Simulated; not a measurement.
Reactions of C$_{3}$H$_{5}$F$_{3}$O (`OC(F)(CF)CF`).

Computed with an electronic-structure code on PBE0-D4/def2-TZVP structures; ΔE is electronic, products minus reactants. CCSD(T)/CBS adds triple-zeta CCSD(T) − MP2 to the extrapolated MP2 energy (def2 sets, frozen cores). This one scheme is used for every species, atoms too. For atomizations the MP2-based limit and the directly extrapolated one differ by several kJ/mol either way, and by 10 to 25 for some Ge, Se and Sn compounds, so smaller differences from it don't rank the levels. Functionals use def2-TZVPP. No spin–orbit coupling; open shells (•) take unrestricted orbitals. Spin–orbit coupling would lower the free atoms: a little for C, F, O. Each species was taken in one conformer, which may not be the lowest.

```
                                       reaction  ωB97X-V (kJ/mol)  MP2/CBS(def2) (kJ/mol)
        `OC(F)(CF)CF` → 3 C• + 3 F• + 5 H• + O•              4783                    4913
          `OC(F)(CF)CF` + H₂ → `FCC(F)CF` + H₂O               -45                     -57
`OC(F)(CF)CF` + SiH₄ → `OC(F)([SiH3])CF` + `CF`                18                      12
`OC(F)(CF)CF` + `N=CO` → `O/C=N/CF` + `OC(F)CF`                14                      17
```

**Question.** Give the CCSD(T)/CBS values in the same order. (Estimate.)

**Answer.** Computed: 4770, -55, 14, 18 kJ/mol.

Largest T1 diagnostic: 0.014, for `N=CO`.

Wall-clock times of runs on species here (2 to 12 atoms): PBE0-D4/def2-TZVPP single point (10 runs), 0.05 to 3.6 s each; CCSD(T)/def2-TZVPP single point (10 runs), 0.1 s to 8.4 min each. They ran on 2 to 4 threads of Arm Neoverse V1 or Arm Neoverse V2 (where recorded). Some hosts were shared with other jobs. The program was a development build.
